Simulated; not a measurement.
The gradient vanishes at this geometry of [GeH2]+ (point group C2v).

```xyz
3

Ge     0.0056     0.0067     0.9070
H     -0.0449    -1.1185    -0.4450
H      0.0394     1.1117    -0.4620
```
Charge +1, spin multiplicity 4.

Question: Minimum or saddle, according to B3LYP (VWN5)/def2-TZVP, unrestricted?

Answer: Minimum. Harmonic wavenumbers (cm⁻¹): 644, 850, 1144. At this level the state lies 82.0 kcal/mol above the end found at multiplicity 2. At this point <S²> = 3.76.
